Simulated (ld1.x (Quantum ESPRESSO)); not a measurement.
radium (Ra): one change to a TM potential, before and after

| Item | Value |
| --- | --- |
| Element | Ra (Z = 88) |
| Generator | ld1.x (Quantum ESPRESSO) 7.5 |
| Type | norm-conserving Troullier–Martins (Kleinman–Bylander form) |
| Functional | PBE |
| Relativity | scalar-relativistic |
| Frozen core | [Rn] |
| Valence charge | 2 |
| Reference configuration | 6d0 7s2 7p0 |
| Partial waves | 7s (bound): rc 3.60 bohr; 7p (bound, empty): rc 3.70 bohr; 6d (bound, empty): rc 3.00 bohr |
| Local potential | all-electron potential smoothed inside 2.90 bohr (lloc = -2) |
| Core correction | Bessel-smoothed model core inside 3.00 bohr |

All-electron outer shells of the reference configuration (PBE, scalar-relativistic, ld1.x):

```json
{"shell": "6s", "level (eV)": "-34.97", "outermost node (bohr)": "0.86", "outermost maximum (bohr)": "1.53"}
{"shell": "6p", "level (eV)": "-16.58", "outermost node (bohr)": "0.98", "outermost maximum (bohr)": "1.84"}
{"shell": "7s", "level (eV)": "-3.28", "outermost node (bohr)": "2.00", "outermost maximum (bohr)": "4.10"}
{"shell": "6d", "level (eV)": "-1.31", "outermost node (bohr)": "1.22", "outermost maximum (bohr)": "3.03"}
{"shell": "7p", "level (eV)": "-1.01", "outermost node (bohr)": "2.56", "outermost maximum (bohr)": "5.74"}
```

Change: core correction none.

Cutoffs: the cutoffs (Ry, on a coarse ladder) from which the occupation-weighted sum of valence levels, in a spherical-Bessel basis at the reference potential, stays within 10 and 1 mRy of its value at 400 Ry; they do not see the model core or the augmentation charge, which bear on the density cutoff. Errors are all-electron minus pseudo energies relative to the spin-unpolarised reference configuration.

Q: What does the change do?

A: Both files are so soft that the ladder of cutoffs tells neither apart; both files keep a bound ghost (s); the number of tests that count goes from 6 to 3; of the 3 tests that both files solve, the error grows in 2 and shrinks in 1 by more than 15 % and 0.3 meV (median size 22.5 → 86.6 meV).

| quantity | base | changed |
| --- | --- | --- |
| cutoff, loose | 6 Ry | 6 Ry |
| cutoff, tight | 8 Ry | 8 Ry |
| bound ghosts | s | s |
| tests counted (converged, no solver errors) | 6 of 7 | 3 of 7 |
| error for 6d0 7s1.5 7p0, meV [ΔE 2.17 eV] | -8.6 | -1.6 |
| error for 6d1 7s0 7p0, meV [ΔE 7.08 eV] | -30 | +179 |
| error for 6d1 7s1 7p0, meV [ΔE 1.98 eV] | -23 | +87 |
| s: phases at 4.02 bohr within 0.05 rad from the reference energy up to (Ry; the scan ends near 5) | 1.8 | 1.8 |
| p: phases at 4.02 bohr within 0.05 rad from the reference energy up to (Ry; the scan ends near 5) | 0.0 | 0.0 |
| d: phases at 4.02 bohr within 0.05 rad from the reference energy up to (Ry; the scan ends near 5) | 1.4 | 1.4 |

Base: Tests not counted: 6d0 7s1 7p0 (solver errors, printed error -1.9 eV). Changed file: Tests not counted: 6d0 7s1 7p0 (solver errors, printed error -1.8 eV); 6d0 7s1 7p1 (solver errors, printed error -10.5 eV); 6d0 7s0 7p2 (solver errors, printed error -6.1 eV); 6d0 7s0 7p1 (solver errors, printed error -1.3 eV). A true bound ghost makes a file unfit for plane-wave use even where its test errors are small: the radial tests pick states by their node count and pass the ghost by. Where a test does run into it, the solver fails or the error is huge.

Cost: of two timed runs behind this, the shorter took 2.5 s of wall time and the longer 2.6 s, on one thread (processor not recorded).
